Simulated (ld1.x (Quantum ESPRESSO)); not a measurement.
Pseudopotential generation for Br (Z = 35): TM, PBE, scalar-relativistic.

bromine (Br), norm-conserving Troullier–Martins (Kleinman–Bylander form), made with ld1.x (Quantum ESPRESSO) 7.5 (PBE, scalar-relativistic). Core [Ar] 3d10, reference 4s2 4p5. Waves: 4s (bound): rc 1.10 bohr; 4p (bound): rc 1.65 bohr; 4d channel at -0.1 Ry: rc 1.30 bohr. Local part: all-electron potential smoothed inside 1.20 bohr (lloc = -1). Core correction: a·sin(br)/r model core inside 1.15 bohr.

All-electron outer shells of the reference configuration (PBE, scalar-relativistic, ld1.x):

```
shell  level (eV)  outermost node (bohr)  outermost maximum (bohr)
   3p     -173.49                   0.21                      0.48
   3d      -66.72                      –                      0.43
   4s      -20.13                   0.67                      1.41
   4p       -7.86                   0.70                      1.66
```

**Question.** Does the generator finish with these settings?

**Answer.** Yes, a potential is produced and its reference levels are reproduced.

**Question.** Estimate the cutoffs (Ry, on a coarse ladder) from which the occupation-weighted sum of valence levels, in a spherical-Bessel basis at the reference potential, stays within 10 and 1 mRy of its value at 400 Ry.

**Answer.** 100 Ry and 200 Ry.

**Question.** Does the potential have ghost states?

**Answer.** Ghost states, extra bound levels that the all-electron valence spectrum of the same l lacks: d at -523.3 eV, s at -15.8 eV. A true bound ghost makes a file unfit for plane-wave use.

**Question.** Which valence shell sets the plane-wave cutoff?

**Answer.** 4s: its level needs 180 Ry to come within 1 mRy, against 30 Ry for 4p.

**Question.** Tests: 4s2 4p4; 4s2 4p3; 4s2 4p2; 4s2 4p5.3; 4s2 4p1; 4s1 4p5; 4s1 4p6. Which has the largest error in its energy relative to the reference configuration, and how large is it?

**Answer.** 4s2 4p1, with +657 meV (all-electron minus pseudo) on +115.32 eV.

Run time: the calculation behind this took 2.3 s of wall time on one thread (processor not recorded).
